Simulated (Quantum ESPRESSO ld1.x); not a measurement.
Species: the thorium ion Th40+. Configuration: [Kr] 4d10 4f4 (the NIST ground configuration). Method: Dirac Kohn-Sham, PW91, spin-unpolarised, spherical densities, point nucleus; open shells are shared between the two j in proportion to 2j + 1; computed with ld1.x of Quantum ESPRESSO 7.5.

Radial electron density D(r) = 4 pi r^2 rho(r):

r (bohr),D(r) (e/bohr)
0.0007993,15.29
0.001016,21.11
0.001292,28.83
0.001655,39.21
0.002104,51.89
0.002675,67.18
0.003401,84.59
0.004323,102.9
0.005496,119.8
0.006986,132.5
0.008881,137.9
0.01138,134.7
0.01447,126.5
0.01839,121.0
0.02338,127.4
0.02972,147.6
0.03779,168.8
0.04804,171.2
0.06107,152.5
0.07825,139.7
0.09948,154.2
0.1265,161.9
0.1608,125.7
0.2044,84.39
0.2598,85.67
0.3303,87.59
0.4199,52.19
0.538,14.73
0.684,1.921
0.8695,0.09653
1.105,0.001491

D(r) has 4 maxima, at r = 0.00917, 0.0436, 0.119, 0.300 bohr, and minima at 0.0187, 0.0770, 0.225 bohr, inside which lie 2.07, 10.98, 29.72 electrons.

Cost: the run behind this took 1.7 s (wall time) on one thread (processor not recorded).
